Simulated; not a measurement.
Someone meant to run WB97X/STO-3G on arsenic atom (As), quartet.

Input for the program:
Input:
```yaml
crystal:
  periodic: [false, false, false]
  atoms:
    - {symbol: As, position: [0.00000000, 0.00000000, 0.00000000]}
basis:
  gaussian:
    orbitals: STO-3G
hamiltonian:
  xc: {name: wB97X}
magnetization: {spin_polarized: true, initial_magnetization: 3}
```

Output, abridged:

```
Error: invalid value for `crystal.atoms`: an atom of a molecule in open space has symbol and position_ang alone
```

Question: Diagnose this run.

Answer: position was typed without its unit. The program stops before any SCF cycle: `Error: invalid value for 'crystal.atoms': an atom of a molecule in open space has symbol and position_ang alone`. Mend: position_ang.
Input:
```diff
   atoms:
-    - {symbol: As, position: [0.00000000, 0.00000000, 0.00000000]}
+    - {symbol: As, position_ang: [0.00000000, 0.00000000, 0.00000000]}
 basis:
```
The mended run converges to -2210.54946 Eh.
